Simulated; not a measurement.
`C[N](C)[Zr]([NH2])([OH])[I]`, relaxed with RKS PBE0-D4/def2-TZVP from a GFN2-xTB geometry. The force threshold is 0.005 eV/Å; the program also tests the step.

Charge 0, multiplicity 1. Zr, I takes the def2 core potential.

Start:

```xyz
16

C    -0.747    1.597    0.145
N    -0.033    0.709   -0.768
C    -0.977    0.093   -1.699
Zr    0.793   -0.754    0.351
N     2.244   -0.035    1.560
O    -0.613   -1.690    1.188
I     1.624   -2.833   -1.353
H    -1.523    1.053    0.733
H    -0.031    2.068    0.831
H    -1.257    2.398   -0.415
H    -0.431   -0.515   -2.434
H    -1.528    0.869   -2.253
H    -1.732   -0.541   -1.175
H     2.201    0.871    2.033
H     2.776   -0.652    2.183
H    -0.764   -2.638    1.072
```

```tsv
step	energy (eV)	largest force (eV/Å)	largest move (Å)
1	-16629.3721	1.878	0.000
2	-16629.6414	0.985	0.193
3	-16629.7410	1.145	0.195
4	-16629.8334	0.612	0.200
5	-16629.9099	0.538	0.195
6	-16629.9978	0.656	0.200
7	-16630.0507	0.227	0.200
8	-16630.0602	1.327	0.195
9	-16630.1273	0.268	0.200
10	-16630.1440	0.404	0.195
11	-16630.1682	0.197	0.173
12	-16630.1788	0.404	0.195
13	-16630.1898	0.132	0.043
14	-16630.1951	0.102	0.081
15	-16630.1970	0.117	0.112
16	-16630.1981	0.100	0.034
17	-16630.1986	0.050	0.014
18	-16630.1988	0.029	0.023
19	-16630.1989	0.017	0.015
20	-16630.1990	0.018	0.021
21	-16630.1991	0.012	0.015
22	-16630.1992	0.012	0.014
23	-16630.1992	0.009	0.009
24	-16630.1992	0.010	0.007
25	-16630.1992	0.006	0.003
26	-16630.1992	0.003	0.003
```

End:

```xyz
16

C    -0.617    1.810   -0.049
N    -0.418    0.420   -0.363
C    -1.327   -0.070   -1.375
Zr    0.879   -0.965    0.304
N     1.952   -0.129    1.798
O    -0.049   -2.508    0.984
I     2.490   -1.565   -1.881
H    -1.637    1.997    0.315
H     0.080    2.129    0.728
H    -0.462    2.446   -0.932
H    -1.138   -1.128   -1.598
H    -1.208    0.474   -2.321
H    -2.376    0.017   -1.057
H     2.657    0.584    1.656
H     1.988   -0.433    2.762
H    -0.813   -3.078    1.030
```

It took 110 s on 4 threads of an AMD EPYC 7R13 on a shared host and a share of an NVIDIA H100 80 GB, with 1 GiB of host memory at the peak.
